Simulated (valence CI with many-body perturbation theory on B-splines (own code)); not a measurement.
## Forbidden lines of Hs3+

Level of theory: valence CI with perturbative core correlation (CI+MBPT): five valence electrons over a frozen Dirac-Fock core [Rn] 5f14, a basis of 7 s, 7 p, 8 d, 6 f, 4 g, 1 h functions for each j, with the one-electron correlation potential Σ1, the two-electron term Σ2, the three-electron term Σ3, Breit, model QED; selected CI, second order for the rest, scaled by the run's own slope (own B-spline code, finite nucleus).

No measured spectrum was set against this ion. As an estimate, terms of the open shell hold to 2 to 4 % of their energy, and close levels can change places; different configurations can be misplaced against each other by 1,000 to 8,000 cm⁻¹. Core correlation moves these levels by up to 7200 cm⁻¹, and in measured spectra 5 to 20 % of such shifts remained as error; rates that hang on mixing are uncertain with them. Among the levels kept, up to 1400 cm⁻¹ of a level comes from second order outside the variational space, and about a tenth of that is noise between levels of different J, which matters for small intervals. Only levels of the ground parity were solved; by the run's estimate the other parity begins above the list, which can be wrong where configurations are misplaced.

Lines 51 to 100 of 117 in falling wavelength, among levels below 50268 cm⁻¹, chosen from the decays that carry over 1 % of a level's rate. Wavelengths and rates use the calculated energies, so an error of 2000 cm⁻¹ moves a line at 827.2 nm by 17 % and its rate by three times that or more. Electric multipoles are in the length gauge, E1 and E2 with the static RPA response of the core. Weak lines are less certain than strong ones. Lines between different terms over intervals too small for the method are left out, as are lines whose strength nearly cancels. Where a level lies close to another of its J and parity, the split of strength between their lines is uncertain. Branching is blank where the lifetime is uncertain.

Levels are named by their leading jj configuration (3d3/2^4 stands for four electrons in 3d with j = 3/2), which in mixed levels can hold well under half, so a name can repeat and another be missing. Letters in brackets count levels of one name in rising energy.

```tsv
λ vac (nm)	Upper	Lower	Type	A (s⁻¹)	Branch %
827.2	(6d3/2^2 6d5/2^2 7s) J=5/2 [a]	(6d3/2^3 6d5/2^2) J=5/2 [a]	M1	1.40e+01	20.8
825.4	(6d3/2^3 6d5/2^2) J=7/2 [b]	(6d3/2^3 6d5/2^2) J=5/2 [b]	M1	3.21e-01	
823.4	(6d3/2^2 6d5/2^2 7s) J=9/2 [a]	(6d3/2^3 6d5/2 7s) J=9/2	M1	3.90e+01	79.0
778.9	(6d3/2^2 6d5/2^2 7s) J=5/2 [a]	(6d3/2^3 6d5/2 7s) J=5/2 [a]	M1	1.63e+01	24.3
770.7	(6d3/2^3 6d5/2^2) J=3/2 [a]	(6d3/2^4 6d5/2) J=5/2	M1	1.73e+01	93.8
764.5	(6d3/2^2 6d5/2^3) J=7/2 [b]	(6d3/2^3 6d5/2^2) J=7/2 [a]	M1	7.09e+00	
743.7	(6d3/2^2 6d5/2^3) J=7/2 [b]	(6d3/2^3 6d5/2^2) J=5/2 [b]	M1	6.29e+00	
736.1	(6d3/2^3 6d5/2 7s) J=7/2 [a]	(6d3/2^4 6d5/2) J=5/2	M1	1.20e-01	7.7
736.1	(6d3/2^3 6d5/2 7s) J=7/2 [a]	(6d3/2^4 6d5/2) J=5/2	E2	7.94e-02	5.1
735.6	(6d3/2^2 6d5/2^2 7s) J=9/2 [a]	(6d3/2^3 6d5/2 7s) J=7/2 [a]	M1	4.62e+00	9.4
727.3	(6d3/2^2 6d5/2^3) J=5/2	(6d3/2^3 6d5/2 7s) J=7/2 [a]	M1	1.19e+00	1.5
710.6	(6d3/2^2 6d5/2^3) J=7/2 [a]	(6d3/2^3 6d5/2 7s) J=7/2 [a]	M1	1.09e+01	22.5
706.4	(6d3/2^3 6d5/2^2) J=5/2 [b]	(6d3/2^3 6d5/2 7s) J=3/2 [a]	M1	6.39e+00	39.4
697.4	(6d3/2^3 7s^2) J=3/2	(6d3/2^3 6d5/2 7s) J=3/2 [a]	M1	2.05e-01	1.6
696.4	(6d3/2^2 6d5/2^3) J=5/2	(6d3/2^3 6d5/2^2) J=3/2 [a]	M1	3.71e+00	4.6
696.1	(6d3/2^2 6d5/2^3) J=1/2	(6d3/2^3 6d5/2 7s) J=1/2	M1	1.38e+01	9.3
695.2	(6d3/2^3 6d5/2 7s) J=3/2 [b]	(6d3/2^3 6d5/2 7s) J=5/2 [a]	M1	7.89e-01	1.7
665.1	(6d3/2^3 6d5/2 7s) J=9/2	(6d3/2^4 6d5/2) J=5/2	E2	2.07e-01	75.2
659.0	(6d3/2^3 6d5/2^2) J=7/2 [b]	(6d3/2^3 6d5/2 7s) J=9/2	M1	2.01e-01	
654.6	(6d3/2^2 6d5/2^3) J=1/2	(6d3/2^3 6d5/2^2) J=3/2 [a]	M1	2.43e+01	16.3
639.1	(6d3/2^3 6d5/2^2) J=3/2 [b]	(6d3/2^3 6d5/2 7s) J=1/2	M1	4.89e+00	3.8
616.4	(6d3/2^2 6d5/2^2 7s) J=5/2 [b]	(6d3/2^3 6d5/2 7s) J=7/2 [a]	M1	5.83e+00	7.8
612.9	(6d3/2^2 6d5/2^3) J=5/2	(6d3/2^3 6d5/2^2) J=5/2 [a]	M1	5.03e+01	63.0
605.9	(6d3/2^2 6d5/2^3) J=7/2 [b]	(6d3/2^3 6d5/2 7s) J=9/2	M1	8.21e+00	
603.9	(6d3/2^3 6d5/2^2) J=3/2 [b]	(6d3/2^3 6d5/2^2) J=3/2 [a]	M1	1.37e+01	10.6
601.5	(6d3/2^3 6d5/2^2) J=7/2 [b]	(6d3/2^3 6d5/2 7s) J=7/2 [a]	M1	5.02e+00	
601.1	(6d3/2^2 6d5/2^3) J=7/2 [a]	(6d3/2^3 6d5/2^2) J=5/2 [a]	M1	4.79e+00	9.9
594.1	(6d3/2^2 6d5/2^2 7s) J=5/2 [b]	(6d3/2^3 6d5/2^2) J=3/2 [a]	M1	3.05e+00	4.1
586.0	(6d3/2^2 6d5/2^3) J=5/2	(6d3/2^3 6d5/2 7s) J=5/2 [a]	M1	1.12e+00	1.4
575.1	(6d3/2^2 6d5/2^3) J=7/2 [a]	(6d3/2^3 6d5/2 7s) J=5/2 [a]	M1	9.41e+00	19.5
557.0	(6d3/2^2 6d5/2^3) J=7/2 [b]	(6d3/2^3 6d5/2 7s) J=7/2 [a]	M1	1.80e+01	
552.6	(6d3/2^3 6d5/2^2) J=5/2 [b]	(6d3/2^4 6d5/2) J=5/2	M1	3.29e+00	20.3
552.6	(6d3/2^3 6d5/2^2) J=5/2 [b]	(6d3/2^4 6d5/2) J=5/2	E2	3.33e-01	2.1
547.2	(6d3/2^3 7s^2) J=3/2	(6d3/2^4 6d5/2) J=5/2	M1	8.62e+00	67.9
544.4	(6d3/2^3 6d5/2^2) J=3/2 [a]	(6d3/2^4 7s) J=1/2	M1	3.20e-01	1.7
544.4	(6d3/2^3 6d5/2^2) J=3/2 [a]	(6d3/2^4 7s) J=1/2	E2	1.85e-01	1.0
541.7	(6d3/2^3 6d5/2^2) J=7/2 [a]	(6d3/2^4 6d5/2) J=5/2	M1	2.21e+01	77.4
540.2	(6d3/2^3 6d5/2^2) J=3/2 [b]	(6d3/2^3 6d5/2^2) J=5/2 [a]	M1	7.01e+00	5.4
532.3	(6d3/2^2 6d5/2^2 7s) J=5/2 [b]	(6d3/2^3 6d5/2^2) J=5/2 [a]	M1	1.61e+01	21.5
521.6	(6d3/2^2 6d5/2^2 7s) J=5/2 [a]	(6d3/2^3 6d5/2 7s) J=3/2 [a]	M1	2.64e+01	39.2
521.1	(6d3/2^3 6d5/2^2) J=7/2 [b]	(6d3/2^3 6d5/2^2) J=5/2 [a]	M1	1.34e+00	
519.1	(6d3/2^3 6d5/2^2) J=3/2 [b]	(6d3/2^3 6d5/2 7s) J=5/2 [a]	M1	2.94e+01	22.8
518.6	(6d3/2^3 6d5/2 7s) J=1/2	(6d3/2^4 7s) J=1/2	M1	5.96e+01	82.5
516.3	(6d3/2^2 6d5/2^2 7s) J=1/2 [a]	(6d3/2^3 6d5/2 7s) J=3/2 [a]	M1	2.07e+01	30.5
501.5	(6d3/2^3 6d5/2^2) J=7/2 [b]	(6d3/2^3 6d5/2 7s) J=5/2 [a]	M1	2.09e+00	
493.3	(6d3/2^3 6d5/2 7s) J=7/2 [b]	(6d3/2^4 6d5/2) J=5/2	E2	1.68e-01	2.5
487.4	(6d3/2^2 6d5/2^3) J=7/2 [b]	(6d3/2^3 6d5/2^2) J=5/2 [a]	M1	6.47e+00	
482.7	(6d3/2^3 6d5/2 7s) J=3/2 [b]	(6d3/2^3 6d5/2 7s) J=3/2 [a]	M1	1.43e+00	3.1
470.2	(6d3/2^2 6d5/2^3) J=7/2 [b]	(6d3/2^3 6d5/2 7s) J=5/2 [a]	M1	5.77e+00	
439.3	(6d3/2^3 6d5/2^2) J=9/2	(6d3/2^4 6d5/2) J=5/2	E2	2.19e-02	1.3
```

The run behind this took 12 min (wall time) on one thread of Intel Xeon at 2.3 GHz. The host was shared with other jobs, which can slow a run.
